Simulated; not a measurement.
A set of 12 reactions (ligand exchange), with CCSD(T)/CBS values in kJ/mol:

```tsv
reaction	ΔE
`SS[SiH2]Cl` + `NC[SiH3]` → `[SiH3]CN[SiH2]Cl` + `SS`	-3.7
`O[SiH2][CH2][GeH2][OH]` + CH₃OH → `C[O][GeH2][OH]` + `C[SiH2]O`	-18.1
`CB(F)[SiH2][AlH2]` + `O[SiH](O)O` → `O[SiH](O)[O][AlH2]` + `CB(F)[SiH3]`	-149.4
`C[SiH](Cl)[SnH3]` + H–F → `C[SiH](F)Cl` + `[SnH4]`	-117.7
`Cl[SiH2][SbH2]` + `CCN` → `CC[NH][SbH2]` + `[SiH3]Cl`	49.0
`CC[SiH](C)F` + HI → `CC[SiH](F)I` + CH₄	-96.4
`NC[SiH](Cl)Cl` + `O[SiH2]O` → `O[SiH2]O[SiH](Cl)Cl` + CH₃NH₂	-127.8
`[NH2][AlH][CH2]Cl` + H₂Se → `[NH2][AlH][SeH]` + `CCl`	-126.3
`[SiH3]BOCS` + `N[SiH3]` → `[SiH3]BN[SiH3]` + `OCS`	12.0
`C/C([SiH3])=N\[SiH3]` + `F[SiH](F)S` → `F[SiH](F)S[SiH3]` + `CC(=N)[SiH3]`	-38.3
`BCO[SiH2][AlH2]` + `S[CH2][GeH3]` → `BS[CH2][GeH3]` + `CO[SiH2][AlH2]`	-114.8
`BN1[SiH2]C1F` + `C[SiH2]O` → `BO[SiH2]C` + `FC1N[SiH2]1`	-8.8
```

Program: an electronic-structure code. Geometries: PBE0-D4/def2-TZVP. ΔE: electronic, gas phase. CCSD(T)/CBS is the MP2 limit (def2-TZVPP, def2-QZVPP) plus CCSD(T) − MP2 in def2-TZVPP, frozen cores. This one scheme is used for every species. Functionals use def2-TZVPP. B3LYP here is the variant with VWN-RPA as its local correlation; programs differ in this. Elements past krypton have def2 core potentials. For Ge, I, Sb, Se, Sn outer-core shells are correlated without core-valence functions, which leaves a few kJ/mol of doubt a bond. Scalar relativity is left out up to krypton. One conformer a species, not always the lowest. Close contacts that the SMILES don't draw, and that count in the energies: Cl···Al 2.70 Å in `[NH2][AlH][CH2]Cl`.

(1) Give the mean, mean absolute and largest difference (level minus CCSD(T)/CBS, kJ/mol) for: PBE-D4, PBE0-D4, ωB97X-V, r2SCAN, PBE0, B3LYP, HF/def2-TZVPP, MP2/def2-TZVPP, SCS-MP2/def2-TZVPP, CCSD/def2-TZVPP, HF/def2-QZVPP, MP2/def2-QZVPP, MP2/CBS(def2), CCSD/CBS(def2). (Best estimate.)

The largest T1 diagnostic in the set is 0.014, for `[SiH3]BOCS` (customary mark 0.02).

CCSD(T)/CBS is a level of theory with its own doubt, and the functionals carry their triple-zeta basis error, so these figures describe this set and don't rank the functionals.

Results:

(1) The program gave:
```json
{"level": "PBE-D4", "mean": "6.6", "mean absolute": "7.5", "largest": "26.4"}
{"level": "PBE0-D4", "mean": "4.5", "mean absolute": "5.3", "largest": "19.4"}
{"level": "ωB97X-V", "mean": "-0.4", "mean absolute": "3.6", "largest": "-13.2"}
{"level": "r2SCAN", "mean": "0.2", "mean absolute": "4.0", "largest": "-13.7"}
{"level": "PBE0", "mean": "3.8", "mean absolute": "4.8", "largest": "19.2"}
{"level": "B3LYP", "mean": "-1.2", "mean absolute": "5.8", "largest": "-18.5"}
{"level": "HF/def2-TZVPP", "mean": "-9.4", "mean absolute": "14.6", "largest": "-39.0"}
{"level": "MP2/def2-TZVPP", "mean": "-2.1", "mean absolute": "3.0", "largest": "-8.2"}
{"level": "SCS-MP2/def2-TZVPP", "mean": "-3.8", "mean absolute": "5.6", "largest": "-13.8"}
{"level": "CCSD/def2-TZVPP", "mean": "-1.2", "mean absolute": "4.4", "largest": "-12.8"}
{"level": "HF/def2-QZVPP", "mean": "-10.3", "mean absolute": "15.8", "largest": "-41.0"}
{"level": "MP2/def2-QZVPP", "mean": "-2.3", "mean absolute": "2.9", "largest": "-9.1"}
{"level": "MP2/CBS(def2)", "mean": "-1.9", "mean absolute": "3.2", "largest": "-10.8"}
{"level": "CCSD/CBS(def2)", "mean": "-1.0", "mean absolute": "2.2", "largest": "-4.0"}
```

Wall times of runs on species here (2 to 14 atoms): PBE-D4/def2-TZVPP single point (47 runs), 0.2 to 10 s each on 2 to 4 threads, plus one NVIDIA H100 GPU for 2 of the runs; PBE0-D4/def2-TZVPP single point (47 runs), 0.15 to 8.5 s each on 2 to 4 threads, plus one NVIDIA H100 GPU for 2 of the runs; CCSD(T)/def2-QZVPP single point (11 runs), 0.75 to 87 s each on 2 to 4 threads, plus one NVIDIA H100 GPU for 2 of the runs; MP2/def2-QZVPP single point (36 runs), 2.8 to 56 s each on 2 to 4 threads, plus one NVIDIA H100 GPU for 3 of the runs; CCSD(T)/def2-TZVPP single point (47 runs), 0.25 s to 9.1 min each on 2 to 4 threads, plus one NVIDIA H100 GPU for 3 of the runs; PBE0-D4/def2-TZVP vibrational analysis (32 runs), 1.2 s to 3.5 min each on 2 to 4 threads. They ran on various AMD EPYC, Arm Neoverse and Intel Xeon processors (where recorded). Some hosts and some GPUs were shared, and the program was a development build.
